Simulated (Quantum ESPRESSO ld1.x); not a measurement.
The run below uses ld1.x (Quantum ESPRESSO 7.5).

```
 &input
    zed=90.0,
    iswitch=1,
    rel=1,
    dft='PBESOL',
    config='[Hg] 5f1 6p5.5 6d1 6f0.5 7s0 7p0 7d0 7f0',
    verbosity='high',
    prefix='ld1',
    max_out_wfc=37,
    file_charge='ld1.rho',
 /
```

Command: `OMP_NUM_THREADS=1 ld1.x < ld1.in > ld1.out`

Output (excerpt):

```
     Program LD1 v.7.5 starts

     --------------------------- All-electron run ----------------------------

     scalar relativistic calculation

     atomic number is 90.00
     dft =PBESOL   lsd =0 sic =0 latt =0  beta=0.20 tr2=1.0E-14
     Exchange-correlation= PBESOL
                           (   1   4  10   8   0   0   0)
     mesh =2139 r(mesh) =  99.90206 a.u. xmin = -8.00 dx = 0.00800
     1 Ry =  13.60569312 eV, c = 137.03599908

     n l     nl                  e(Ry)          e(Ha)          e(eV)
     1 0     1S 1( 2.00)   -8087.837844605   -4043.918922303-110040.6397422
     2 0     2S 1( 2.00)   -1500.501303542    -750.250651771 -20415.3602666
     2 1     2P 1( 6.00)   -1255.338230643    -627.669115321 -17079.7467317
     3 0     3S 1( 2.00)    -376.708004278    -188.354002139  -5125.3735032
     3 1     3P 1( 6.00)    -308.297190863    -154.148595431  -4194.5969696
     4 0     4S 1( 2.00)     -95.343383437     -47.671691719  -1297.2128164
     4 1     4P 1( 6.00)     -72.987361384     -36.493680692   -993.0436408
     3 2     3D 1(10.00)    -247.086558209    -123.543279104  -3361.7838858
     5 0     5S 1( 2.00)     -21.694121531     -10.847060765   -295.1635601
     5 1     5P 1( 6.00)     -14.883993156      -7.441996578   -202.5070433
     4 2     4D 1(10.00)     -49.858580515     -24.929290258   -678.3605460
     6 0     6S 1( 2.00)      -4.358523086      -2.179261543    -59.3007276
     5 2     5D 1(10.00)      -7.578363567      -3.789181784   -103.1088891
     4 3     4F 1(14.00)     -25.087053677     -12.543526838   -341.3267537
     5 3     5F 1( 1.00)      -1.241513890      -0.620756945    -16.8916570
     6 1     6P 1( 5.50)      -2.717277668      -1.358638834    -36.9704461
     6 2     6D 1( 1.00)      -1.168063652      -0.584031826    -15.8923156
     6 3     6F 1( 0.50)      -0.398416789      -0.199208394     -5.4207366
     7 0     7S 1( 0.00)      -1.163450426      -0.581725213    -15.8295495
     7 1     7P 1( 0.00)      -0.808054540      -0.404027270    -10.9941421
     7 2     7D 1( 0.00)      -0.484240287      -0.242120143     -6.5884247
     7 3     7F 1( 0.00)      -0.222966033      -0.111483016     -3.0336074

     final scf error:  9.4E-15 reached in  33 iterations

     Etot =  -52879.640122 Ry,  -26439.820061 Ha, -719464.155953 eV

     Ekin =   61707.214858 Ry,   30853.607429 Ha,  839569.428832 eV
     Encl = -133360.990621 Ry,  -66680.495311 Ha,-1814468.712974 eV
     Eh   =   19667.441716 Ry,    9833.720858 Ha,  267589.176502 eV
     Exc  =    -893.306074 Ry,    -446.653037 Ha,  -12154.048312 eV
```

Run on one thread of a shared host, so times are rough (Intel(R) Xeon(R) Processor @ 2.60GHz): 0.85 s of CPU time, 0.88 s wall, 33 iterations on 2139 mesh points.
